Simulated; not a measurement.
## Molecular dynamics of C3H9ClSi2

The input (input.yaml):

```yaml
crystal:
  periodic: [false, false, false]
  atoms:
    - { symbol: C, position_ang: [-2.029498, -0.999096, 1.935128] }
    - { symbol: C, position_ang: [-1.285812, -0.118974, 1.251429] }
    - { symbol: Cl, position_ang: [-0.290219, 1.06873, 2.222013] }
    - { symbol: Si, position_ang: [-1.114965, 0.041158, -0.611075] }
    - { symbol: Si, position_ang: [1.00695, -0.351423, -1.285342] }
    - { symbol: C, position_ang: [2.197456, 0.953643, -0.653411] }
    - { symbol: H, position_ang: [-2.642297, -1.732241, 1.396649] }
    - { symbol: H, position_ang: [-2.068994, -1.029362, 3.029981] }
    - { symbol: H, position_ang: [-1.555526, 1.374115, -0.968149] }
    - { symbol: H, position_ang: [-2.052105, -0.912143, -1.168824] }
    - { symbol: H, position_ang: [1.428026, -1.6569, -0.822512] }
    - { symbol: H, position_ang: [1.038724, -0.371569, -2.733263] }
    - { symbol: H, position_ang: [2.177036, 1.011948, 0.440559] }
    - { symbol: H, position_ang: [1.944966, 1.945832, -1.043576] }
    - { symbol: H, position_ang: [3.224557, 0.725381, -0.960107] }
basis:
  gaussian: { orbitals: STO-3G }
hamiltonian:
  xc: r2scan
  dispersion: d4
md:
  timestep: 0.25
  n_steps: 82
  ensemble: nvt_nose_hoover
  temperature: 700.0
  initial_velocities: maxwell_boltzmann
  seed: 835689
  nose_hoover: { tau: 20.0, chain_length: 1 }
```

Run as:

```bash
$ dft run input.yaml --threads 1 --pin off --max-ram 2048MiB --backend cpu --events-out ev --progress --plain --runs-dir out
```

It starts from a relaxed structure.

Output, in part (one step line in 3, the closing report, with atoms numbered from 0):

```
md step     0: t =     0.00 fs  T =   700.0 K  F+E_penalty+E_count = -31175.63801648 eV  E_kin = 1.176266 eV  conserved = -31174.46175049 eV  (21 SCF iters)
md step     3: t =     0.75 fs  T =   668.1 K  F+E_penalty+E_count = -31175.58412366 eV  E_kin = 1.122591 eV  conserved = -31174.46154559 eV  (26 SCF iters)
md step     6: t =     1.50 fs  T =   589.2 K  F+E_penalty+E_count = -31175.45100473 eV  E_kin = 0.990139 eV  conserved = -31174.46104158 eV  (20 SCF iters)
md step     9: t =     2.25 fs  T =   503.7 K  F+E_penalty+E_count = -31175.30633318 eV  E_kin = 0.846427 eV  conserved = -31174.46062803 eV  (20 SCF iters)
md step    12: t =     3.00 fs  T =   444.5 K  F+E_penalty+E_count = -31175.20573009 eV  E_kin = 0.746942 eV  conserved = -31174.46059796 eV  (20 SCF iters)
md step    15: t =     3.75 fs  T =   415.0 K  F+E_penalty+E_count = -31175.15468269 eV  E_kin = 0.697354 eV  conserved = -31174.46085992 eV  (19 SCF iters)
md step    18: t =     4.50 fs  T =   395.1 K  F+E_penalty+E_count = -31175.11912799 eV  E_kin = 0.663954 eV  conserved = -31174.46111199 eV  (19 SCF iters)
md step    21: t =     5.25 fs  T =   364.5 K  F+E_penalty+E_count = -31175.06465888 eV  E_kin = 0.612496 eV  conserved = -31174.46114864 eV  (19 SCF iters)
md step    24: t =     6.00 fs  T =   319.4 K  F+E_penalty+E_count = -31174.98519714 eV  E_kin = 0.536739 eV  conserved = -31174.46096085 eV  (19 SCF iters)
md step    27: t =     6.75 fs  T =   274.1 K  F+E_penalty+E_count = -31174.90500735 eV  E_kin = 0.460599 eV  conserved = -31174.46070617 eV  (20 SCF iters)
md step    30: t =     7.50 fs  T =   248.3 K  F+E_penalty+E_count = -31174.85752067 eV  E_kin = 0.417289 eV  conserved = -31174.46059707 eV  (21 SCF iters)
md step    33: t =     8.25 fs  T =   250.8 K  F+E_penalty+E_count = -31174.85710802 eV  E_kin = 0.421401 eV  conserved = -31174.46071635 eV  (20 SCF iters)
md step    36: t =     9.00 fs  T =   272.4 K  F+E_penalty+E_count = -31174.88794983 eV  E_kin = 0.457706 eV  conserved = -31174.46093829 eV  (20 SCF iters)
md step    39: t =     9.75 fs  T =   295.7 K  F+E_penalty+E_count = -31174.92018795 eV  E_kin = 0.496844 eV  conserved = -31174.46105945 eV  (21 SCF iters)
md step    42: t =    10.50 fs  T =   310.4 K  F+E_penalty+E_count = -31174.93656419 eV  E_kin = 0.521607 eV  conserved = -31174.46099599 eV  (20 SCF iters)
md step    45: t =    11.25 fs  T =   320.4 K  F+E_penalty+E_count = -31174.94370775 eV  E_kin = 0.538354 eV  conserved = -31174.46086531 eV  (20 SCF iters)
md step    48: t =    12.00 fs  T =   334.7 K  F+E_penalty+E_count = -31174.95713644 eV  E_kin = 0.562447 eV  conserved = -31174.46086200 eV  (22 SCF iters)
md step    51: t =    12.75 fs  T =   353.5 K  F+E_penalty+E_count = -31174.97678001 eV  E_kin = 0.594020 eV  conserved = -31174.46099809 eV  (22 SCF iters)
md step    54: t =    13.50 fs  T =   366.3 K  F+E_penalty+E_count = -31174.98483896 eV  E_kin = 0.615491 eV  conserved = -31174.46108005 eV  (20 SCF iters)
md step    57: t =    14.25 fs  T =   365.9 K  F+E_penalty+E_count = -31174.96949904 eV  E_kin = 0.614814 eV  conserved = -31174.46097111 eV  (21 SCF iters)
md step    60: t =    15.00 fs  T =   359.5 K  F+E_penalty+E_count = -31174.94329695 eV  E_kin = 0.604042 eV  conserved = -31174.46073656 eV  (21 SCF iters)
md step    63: t =    15.75 fs  T =   364.8 K  F+E_penalty+E_count = -31174.93609648 eV  E_kin = 0.612965 eV  conserved = -31174.46055370 eV  (20 SCF iters)
md step    66: t =    16.50 fs  T =   396.3 K  F+E_penalty+E_count = -31174.97154988 eV  E_kin = 0.665977 eV  conserved = -31174.46057969 eV  (20 SCF iters)
md step    69: t =    17.25 fs  T =   452.1 K  F+E_penalty+E_count = -31175.04496244 eV  E_kin = 0.759639 eV  conserved = -31174.46084971 eV  (20 SCF iters)
md step    72: t =    18.00 fs  T =   509.7 K  F+E_penalty+E_count = -31175.11805011 eV  E_kin = 0.856547 eV  conserved = -31174.46121128 eV  (20 SCF iters)
md step    75: t =    18.75 fs  T =   538.4 K  F+E_penalty+E_count = -31175.13928980 eV  E_kin = 0.904740 eV  conserved = -31174.46139561 eV  (20 SCF iters)
md step    78: t =    19.50 fs  T =   520.0 K  F+E_penalty+E_count = -31175.08019498 eV  E_kin = 0.873830 eV  conserved = -31174.46122474 eV  (20 SCF iters)
md step    81: t =    20.25 fs  T =   464.5 K  F+E_penalty+E_count = -31174.95979569 eV  E_kin = 0.780453 eV  conserved = -31174.46078536 eV  (20 SCF iters)
md step    82: t =    20.50 fs  T =   443.0 K  F+E_penalty+E_count = -31174.91533206 eV  E_kin = 0.744433 eV  conserved = -31174.46063292 eV  (23 SCF iters)
Total energy: -31174.91534006 eV, -1145.6570076306 hartree
Atom 0 at    -1.990692    -1.053968     1.921005 Å, force    -1.150715    -1.386742    -0.861895 eV/Å
Atom 1 at    -1.323327    -0.118936     1.272162 Å, force     0.464843     0.805415    -2.383632 eV/Å
Atom 2 at    -0.315084     1.064358     2.201812 Å, force     0.199807     0.227869     0.466149 eV/Å
Atom 3 at    -1.116770     0.095596    -0.629990 Å, force    -0.454094    -1.864005     2.154544 eV/Å
Atom 4 at     1.000212    -0.369306    -1.187497 Å, force    -0.011783    -0.572329    -2.226545 eV/Å
Atom 5 at     2.275000     0.929624    -0.736957 Å, force    -1.351613     1.427165     0.659144 eV/Å
Atom 6 at    -2.634522    -1.824241     1.413847 Å, force     0.737597     0.873872     0.288071 eV/Å
Atom 7 at    -1.931233    -1.118502     2.976337 Å, force    -0.110583    -0.226746     1.750567 eV/Å
Atom 8 at    -1.399951     1.472083    -0.914686 Å, force    -0.432008     0.192071    -0.400463 eV/Å
Atom 9 at    -2.019477    -0.992697    -1.126096 Å, force     0.472508     1.251539    -0.081256 eV/Å
Atom 10 at     1.465434    -1.764507    -1.037654 Å, force    -0.376061     0.690697     0.128889 eV/Å
Atom 11 at     0.702884    -0.167346    -2.673813 Å, force     0.989381    -0.361669     1.396685 eV/Å
Atom 12 at     2.601078     1.089325     0.311682 Å, force    -0.447153    -0.674753    -0.381818 eV/Å
Atom 13 at     1.721172     1.861975    -1.007403 Å, force     0.864752    -0.267572     0.089752 eV/Å
Atom 14 at     3.162145     0.873806    -1.343435 Å, force     0.605123    -0.114812    -0.598189 eV/Å
Dipole moment:    -0.118995    -0.221472    -0.363320 e Å
```

All steps were run. The conserved energy stayed within 0.081 meV per atom of its start (net change 0.074 meV per atom), so the integration is sound. The mean temperature of the second half is 42 % below the set value. A run of 0.021 ps of so small a system gives no equilibrium averages. Limits of this set-up: minimal basis.

The same pairs are bonded in the first frame and the last. Pairs count as bonded within 1.25 times the sum of covalent radii (0.12 Å more for H–H).

Last frame:

```xyz
15
Properties=species:S:1:pos:R:3
C -1.991 -1.054 1.921
C -1.323 -0.119 1.272
Cl -0.315 1.064 2.202
Si -1.117 0.096 -0.630
Si 1.000 -0.369 -1.188
C 2.275 0.930 -0.737
H -2.635 -1.824 1.414
H -1.931 -1.119 2.976
H -1.400 1.472 -0.915
H -2.019 -0.993 -1.126
H 1.465 -1.764 -1.038
H 0.703 -0.167 -2.674
H 2.601 1.089 0.312
H 1.721 1.862 -1.007
H 3.162 0.874 -1.343
```

The run took 9.1 min on 1 thread of Arm Neoverse V1, with other jobs on the host, peak memory 0.14 GiB.
